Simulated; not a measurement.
Results of a calculation; reference values are marked as such.
Species: the californium ion Cf89+. Configuration: [He] 2s2 2p5. Level of theory: scalar-relativistic Kohn-Sham, LDA (Slater exchange, Perdew-Wang correlation), spin-polarised, spherical densities, finite nucleus; open shells are filled with parallel spins first (spin-orbit coupling, left out, can overturn this in heavy ions); Fermi nuclear charge, rms radius 5.84 fm (estimated from 0.836 A^(1/3) + 0.57 fm) (a radial shooting solver on a logarithmic mesh with Libxc functionals).

Local quantities along the radius. ELF = 1/(1 + alpha^2) is the electron localisation function; alpha = (tau - tau_W)/tau_unif compares the Pauli kinetic energy density with that of the uniform gas (summed over spins); -r V(r) is the screened charge that the Kohn-Sham potential of spin up presents (atomic units). tau is taken from the large components.

r (bohr)	ELF	alpha	-r V(r)
0.0009808	1.000	0.01345	97.67
0.001179	1.000	0.01496	97.60
0.001417	1.000	0.01690	97.52
0.001717	1.000	0.01955	97.41
0.002064	0.999	0.02297	97.29
0.002481	0.999	0.02765	97.14
0.002982	0.999	0.03424	96.97
0.003585	0.998	0.04383	96.78
0.004343	0.997	0.05909	96.53
0.005221	0.993	0.08231	96.27
0.006275	0.986	0.1205	95.97
0.007543	0.967	0.1861	95.63
0.009067	0.916	0.3026	95.25
0.0109	0.794	0.5094	94.83
0.01321	0.571	0.8676	94.36
0.01587	0.372	1.300	93.86
0.01908	0.295	1.548	93.33
0.02293	0.351	1.361	92.79
0.02757	0.522	0.9560	92.23
0.03314	0.710	0.6390	91.67
0.04015	0.824	0.4626	91.11
0.04826	0.865	0.3957	90.64
0.05801	0.863	0.3981	90.24
0.06973	0.817	0.4733	89.94
0.08382	0.689	0.6724	89.70
0.1007	0.424	1.166	89.51
0.1221	0.125	2.645	89.34
0.1467	0.017	7.631	89.21
0.1764	0.001	30.19	89.11

On this mesh the ELF has minima near r = 0.019 bohr, which separate the shells, and maxima near 0.053 (0.87).

Self-consistent cycle (total energy in hartree, residual of the potential): 1: -19854.84294, 2e+02; 2: -19858.31824, 1e+02; 3: -19857.46213, 4e-01; 4: -19857.53706, 1e-01; 5: -19857.53168, 1e-03; 6: -19857.53172, 2e-05; 7: -19857.53172, 4e-06; 8: -19857.53172, 2e-06; 9: -19857.53172, 9e-07; 10: -19857.53172, 5e-07; 11: -19857.53172, 3e-08; 12: -19857.53172, 2e-10.

Timing: the calculation behind this took 0.1 s (wall time) on one thread (processor not recorded).
